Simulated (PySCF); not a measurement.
Species: PtCpI(PH3), C5H8IPPt (singlet state).
SMILES: `[PH3]->[Pt+]1234([I])<-[cH]5[cH]->1[cH]->2[cH-]->3[cH]->45`

Method used: TDDFT B3LYP/def2-SVPD, vertical, gas phase, core orbitals frozen in the response, def2 core potentials past Kr in PySCF 2.14.0, density-fitted response routines. Geometry: PBE0-D3(BJ)/def2-SVP; no solvent, vibrations or thermal averaging. Spin–orbit coupling is left out.

Orbital energies (eV): HOMO-3 -7.12, HOMO-2 -6.44, HOMO-1 -6.05, HOMO -5.44, LUMO -2.27, LUMO+1 -0.42, LUMO+2 -0.07.

Lowest singlets, with some entries withheld (?).

| state | E (eV) | f | main configurations (H = HOMO, L = LUMO) |
| --- | --- | --- | --- |
| S1 | 2.10 | ? | H→L (98%) |
| S2 | 2.84 | ? | H-1→L (97%) |
| S3 | 3.13 | ? | H-2→L (94%) |
| S4 | 3.75 | ? | H-4→L (60%), H-3→L (34%) |
| S5 | 4.11 | ? | H→L+1 (53%), H-4→L (17%), H-3→L (16%) |
| S6 | 4.34 | ? | H-5→L (78%), H→L+1 (17%) |
| S7 | 4.47 | ? | H→L+2 (30%), H→L+1 (24%), H-3→L (18%) |
| S8 | 4.68 | ? | H→L+2 (52%), H-6→L (19%) |
| S9 | 4.79 | ? | H→L+3 (84%), H-1→L+1 (9%) |
| S10 | 4.87 | ? | H-1→L+1 (79%), H-6→L (11%) |

Q: Fill in the withheld entries.

A: 
- S1: f = 0.0001
- S2: f = 0.0032
- S3: f = 0.0019
- S4: f = 0.016
- S5: f = 0.027
- S6: f = 0.0055
- S7: f = 0.077
- S8: f = 0.069
- S9: f = 0.0025
- S10: f = 0.022

Q: Where do the lowest triplets lie (Tamm–Dancoff)?

A: T1 1.66 eV, H→L (96%); T2 2.55 eV, H-1→L (97%); T3 2.80 eV, H-2→L (91%); T4 3.27 eV, H-3→L (62%), H-4→L (33%). E(S1) − E(T1) = +0.44 eV.

Q: How far apart are S2 and S3, in eV and cm⁻¹?

A: 3.126 − 2.836 = 0.290 eV, or about 2330 cm⁻¹.

Q: What is the vertical ionisation energy by ΔSCF at this level?

A: 7.15 eV; −ε(HOMO) is 5.44 eV.

On one thread, Intel Xeon at 2.50 GHz (x86_64), shared host, this took 23 min (with the writing of density and orbital grids) and 1.4 GiB of memory at its peak.
